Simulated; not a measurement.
Gas-phase electronic energies from the program, PBE0-D4/def2-TZVP geometries. CBS: MP2 limit from def2 TZ/QZ plus the TZ coupled-cluster correction, frozen cores. This one scheme is used for every species. DFT in def2-TZVPP. For Ge outer-core shells are correlated without core-valence functions, which leaves a few kJ/mol of doubt a bond. Scalar relativity is left out up to krypton. Each species was taken in one conformer, which may not be the lowest.

`C=CC(C)F` + `[SiH3][GeH2][SH]` → `C[S][GeH2][SiH3]` + `C=CCF`  (substitution at a C–C bond)

```json
{"level": "PBE-D4", "ΔE (kJ/mol)": "24.0"}
{"level": "PBE0-D4", "ΔE (kJ/mol)": "27.0"}
{"level": "ωB97X-V", "ΔE (kJ/mol)": "30.5"}
{"level": "B2PLYP", "ΔE (kJ/mol)": "29.5"}
{"level": "PBE0", "ΔE (kJ/mol)": "28.4"}
{"level": "MP2/def2-TZVPP", "ΔE (kJ/mol)": "30.4"}
{"level": "CCSD/def2-TZVPP", "ΔE (kJ/mol)": "33.3"}
{"level": "HF/def2-QZVPP", "ΔE (kJ/mol)": "34.1"}
```

(1) What does CCSD(T)/CBS give? (Estimate.)

Largest T1 diagnostic among the species: 0.012.

## Answers

(1) The calculation gave: +29.4 kJ/mol. The listed levels differ from it by -5.4, -2.4, 1.1, 0.1, -1.0, 1.0, 3.9, 4.7 kJ/mol.

CCSD(T)/CBS has its own doubt, a few kJ/mol and more with outer-core shells, so smaller differences from it don't rank the levels.

Wall times of runs on species here (9 to 12 atoms): PBE-D4/def2-TZVPP single point (4 runs), 1.9 to 3.6 s each; PBE0-D4/def2-TZVP vibrational analysis (3 runs), 89 s to 2.8 min each. They ran on 2 to 4 threads of various AMD EPYC and Intel Xeon processors. The hosts were shared, so the times are rough. The program was a development build.
